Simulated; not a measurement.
Two isomers of C2H6AlFS: A = `C[S][Al]([CH3])[F]`, B = `[CH3][AlH][S]CF`.

Calculated with an electronic-structure code (gas phase, PBE0-D4/def2-TZVP geometries, no zero-point term in ΔE). CBS: MP2 limit from def2 TZ/QZ plus the TZ coupled-cluster correction, frozen cores. DFT in def2-TZVPP. B3LYP here is the variant with VWN-RPA as its local correlation; programs differ in this. One conformer a species, not always the lowest.

(1) Which isomer does CCSD(T)/CBS put lower? Give the gap. (An estimate is asked.)

(2) Give E(B) − E(A) in kcal/mol with PBE0-D4, B3LYP, MP2/def2-TZVPP, ωB97M-V, CCSD(T)/def2-TZVPP, CCSD/def2-TZVPP, B3LYP-D4. (Estimate.)

Largest T1 diagnostic: 0.011.

Answers

(1) The calculation gave: A, by 65.3 kcal/mol.

(2) Computed: PBE0-D4 61.8, B3LYP 62.6, MP2/def2-TZVPP 66.9, ωB97M-V 62.9, CCSD(T)/def2-TZVPP 64.2, CCSD/def2-TZVPP 64.5, B3LYP-D4 62.9. None reverses the order clearly.

In def2-TZVPP, CCSD(T) changes the Hartree–Fock value by +1.0 kcal/mol (the triples alone add −0.3 kcal/mol) and MP2 changes it by +3.7 kcal/mol. From PBE to PBE0 (25 % exact exchange), in def2-TZVPP and without D4, E(B) − E(A) moves by +1.5 kcal/mol.

Wall-clock times of runs on species here (11 atoms): PBE0-D4/def2-TZVPP single point (2 runs), 1.4 to 3 s each; CCSD(T)/def2-TZVPP single point (2 runs), 51 s to 2.3 min each. They ran on 4 threads of AMD EPYC 9R45 or Arm Neoverse V1. The hosts were shared, so the times are rough. The program was a development build.
